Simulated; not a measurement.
Exchange energies: the exact (Fock) value of the Kohn-Sham orbitals and density-functional approximations, as 100 (|E| - |E exact|)/|E exact|, negative where the magnitude is too small. Species: Be2+ [He]; U39+ [Kr] 4d10 4f7; H 1s1; Eu [Xe] 4f7 6s2. All-electron calculation, non-relativistic Kohn-Sham, PBE, spin-polarised, spherical densities, point nucleus. Program: a radial shooting solver on a logarithmic mesh with Libxc functionals. Every spin shell is full or empty, so the densities are truly spherical. Functionals are evaluated on that one density, not self-consistently.

| functional | Be2+ | U39+ | H | Eu |
|---|---|---|---|---|
| exact (hartree) | -2.26464 | -374.205 | -0.306825 | -230.294 |
| LDA | -14.00 | -4.18 | -14.03 | -4.20 |
| PBE | -1.58 | -0.50 | -1.65 | -0.24 |
| SOGGA | -6.17 | -2.03 | -6.21 | -1.90 |
| B86b | -0.62 | -0.15 | -0.70 | +0.15 |
| EV93 | +4.35 | -0.46 | +4.30 | -0.27 |
| TPSS | +0.24 | -0.54 | +0.24 | -0.22 |
| revTPSS | +0.21 | -1.02 | +0.20 | -0.79 |
| TASK | +0.26 | -1.79 | +0.22 | -1.99 |

Run times: 4 timed runs behind this took 0.1 to 0.38 s of wall time each, on one thread (processor not recorded).
